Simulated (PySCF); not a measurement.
## Circular dichroism: `N#C[SiH2][C@H]1C[Si@@H]1[Se][SiH3]`, C3H9NSeSi3

Cartesian coordinates in Å; atom numbers follow the order of the lines, from 1:
```xyz
17

N    -3.327   -2.841    1.000
C    -3.029   -1.818    0.580
Si   -2.547   -0.156   -0.122
C    -0.681   -0.025    0.060
C    -0.017    1.302   -0.386
Si    0.220    0.914    1.439
Se    2.229    0.187    2.232
Si    3.322   -0.481    0.337
H    -3.245    0.868    0.659
H    -2.978   -0.153   -1.525
H    -0.161   -0.903   -0.315
H    -0.698    2.088   -0.681
H     0.799    1.205   -1.091
H    -0.487    1.642    2.474
H     3.592    0.700   -0.477
H     2.466   -1.418   -0.384
H     4.536   -1.101    0.841
```

Computed, not measured: TDDFT BHandHLYP/def2-SVPD circular dichroism and optical rotation, one conformer, gas phase (PySCF 2.14.0). Geometry: GFN2-xTB.

The molecule is flexible and this is one conformer; a measurement averages over conformers. The calculation is non-relativistic, which matters for the atoms heavier than Zn.

Problem. What are the CIP labels of the stereocentres?

Solution. C4 R, Si6 S.

Problem. List the lowest 8 singlet excitations with oscillator and rotatory strengths.

Solution. Rotatory strengths R in 10⁻⁴⁰ esu² cm², velocity form and length form (origin at the centre of mass); f in length form.
```
state  E (eV)  λ (nm)      f  R (velocity)  R (length)                                  main
    1    5.21     238  0.027          +0.5        +0.4      HOMO→LUMO 0.44, HOMO→LUMO+1 0.36
    2    5.41     229  0.003          +9.0        +9.0      HOMO→LUMO 0.46, HOMO→LUMO+1 0.34
    3    5.89     210  0.151         +73.0       +71.4                      HOMO→LUMO+2 0.79
    4    6.00     207  0.016         -24.7       -23.7    HOMO→LUMO+3 0.70, HOMO→LUMO+1 0.11
    5    6.42     193  0.005         +38.3       +37.1    HOMO→LUMO+5 0.26, HOMO→LUMO+4 0.16
    6    6.67     186  0.001          -4.1        -2.9    HOMO→LUMO+6 0.35, HOMO→LUMO+4 0.29
    7    6.69     185  0.006          +5.5        +4.0    HOMO→LUMO+7 0.34, HOMO→LUMO+4 0.18
    8    6.78     183  0.001         -10.1        -9.9  HOMO−1→LUMO 0.30, HOMO−1→LUMO+1 0.19
```

Among the states computed, the strongest CD band (largest |R|) is state 3. The largest dissymmetry factor in size, g = 4R/(D+G), with D and G the electric and magnetic dipole strengths, is +0.073 for state 5 (velocity form, f = 0.005), among bands with |R| over 0.5. The mirror image has the same energies and oscillator strengths and all R with the opposite sign.

The PySCF run behind this (17 atoms in its input) took 2.5 min of wall time on one thread of Arm Neoverse V2, with a peak memory of 1.2 GiB. The host was shared, so the time is rough.
